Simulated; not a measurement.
The numbers below are computed, except where a source is named.
Species: Ag2+. Configuration: [Ar] 3d10 4s2 4p5 4d9 5d1 (not the ground configuration).

Code: a radial shooting solver on a logarithmic mesh with Libxc functionals. Model: Dirac Kohn-Sham, LDA (Slater exchange, Perdew-Wang correlation), spin-unpolarised, spherical densities, finite nucleus; open shells fill j = l - 1/2 first; Fermi nuclear charge, rms radius 4.5454 fm.

Energy parts (hartree):
| part | energy |
|---|---|
| total | -5308.33210 |
| kinetic | 5553.78952 |
| electron-nucleus | -12824.68546 |
| Hartree | 2105.75338 |
| exchange-correlation | -143.18953 |

Orbitals (lengths in bohr, moments of r in powers of bohr):
orbital  occ.  eigenvalue (hartree)   <1/r>  small-component weight
1s1/2       2             -930.4571   49.38                2.96e-02
2s1/2       2             -138.0877   11.38                6.19e-03
2p1/2       2             -128.5019   11.36                6.22e-03
2p3/2       4             -122.0672   10.68                5.97e-03
3s1/2       2             -26.33942   3.977                1.74e-03
3p1/2       2             -22.51900   3.887                1.69e-03
3p3/2       4             -21.38289   3.719                1.62e-03
3d3/2       4             -14.58886   3.557                1.51e-03
3d5/2       6             -14.35978   3.514                1.49e-03
4s1/2       2              -4.70314   1.540                4.55e-04
4p1/2       2              -3.48324   1.424                4.00e-04
4p3/2       3              -3.28705   1.371                3.80e-04
4d3/2       4              -1.40809   1.079                2.49e-04
4d5/2       5              -1.38283   1.066                2.44e-04
5d3/2       1              -0.36018  0.3000                2.75e-05
5d5/2       0              -0.35814  0.2983                2.74e-05

The highest occupied level is 5d3/2 at -9.801 eV. The density falls to 0.001 e/bohr^3 at r = 4.54 bohr. Summed over all electrons, <r^2> = 46.84 bohr^2, which gives a Langevin (diamagnetic) susceptibility term of -37.1 x 10^-6 cm^3/mol.

Timing: the run behind this took 0.12 s on one thread (processor not recorded).
